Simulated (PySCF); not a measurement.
Species: C4H13NSi2.
SMILES: `[SiH3][SiH2]N1CCCC1`

The closed-shell SCF was solved with PySCF and density fitting under several settings on one GFN2-xTB geometry (grid level 2 and gas phase unless stated).

```csv
settings,basis functions,SCF cycles,E (Eh),HOMO (eV),LUMO (eV),dipole (D)
PBE0/pcSseg-1,198,13,-793.4266,-6.43,-0.15,1.29
PBE0/def2-SVPD,252,13,-793.1578,-6.43,-0.19,1.30
"PBE0/6-31++G**, IEF-PCM chloroform, fitting basis def2-universal-jkfit, damping 0.1 at the start, DIIS from the seventh cycle",212,15,-793.4601,-6.29,-0.20,1.53
"PBE0/STO-3G, start guess atom",56,8,-784.2405,-3.09,6.28,0.68
PBE/3-21G,97,14,-789.1243,-4.53,-0.39,1.30
LDA/6-31++G**,212,13,-789.6677,-5.16,-1.26,1.21
```

Question: Estimate the row for these settings: OLYP/MINI.

Answer: 
```json
{"settings": "OLYP/MINI", "basis functions": "56", "SCF cycles": "13", "E (Eh)": "-788.8914", "HOMO (eV)": "-6.34", "LUMO (eV)": "-1.54", "dipole (D)": "1.31"}
```

Question: Over all rows, what range does the HOMO–LUMO gap span?

Answer: From 3.90 eV (LDA/6-31++G**) to 9.37 eV (PBE0/STO-3G, start guess atom). The functional of the narrowest has no exact exchange, that of the widest 25 % exact exchange.

Question: And the dipole moment?

Answer: From 0.68 D (PBE0/STO-3G, start guess atom) to 1.53 D (PBE0/6-31++G**, IEF-PCM chloroform, fitting basis def2-universal-jkfit, damping 0.1 at the start, DIIS from the seventh cycle); the largest is 2.25 times the smallest, and the median is 1.30 D.

Question: Compare two rows with the functional PBE0: PBE0/STO-3G, start guess atom and PBE0/def2-SVPD. Which energy is lower, and by how much?

Answer: PBE0/def2-SVPD (252 functions) lies 8.9173 Eh or 5596 kcal/mol below PBE0/STO-3G, start guess atom (56 functions).

Cycle counts include a coarse-grid stage where the run had one. All basis functions are spherical, in the Pople sets too. Geometry: GFN2-xTB, one conformer.

Time and hardware: 7 timed runs behind this (inputs of 20 atoms) needed 8.9 to 70 s of wall time each (median 29 s), on one thread of Arm Neoverse V2 (where recorded). Of these: OLYP/MINI NMR shielding, 8.9 s; PBE0/STO-3G indirect spin-spin coupling, 9.3 s; PBE/3-21G indirect spin-spin coupling, 16 s; TDDFT PBE0/def2-SVPD, 37 s; PBE0/6-31++G** NMR shielding, 39 s; PBE0/pcSseg-1 NMR shielding, 70 s. Each time covers all that its run computed. Some hosts were shared with other jobs.
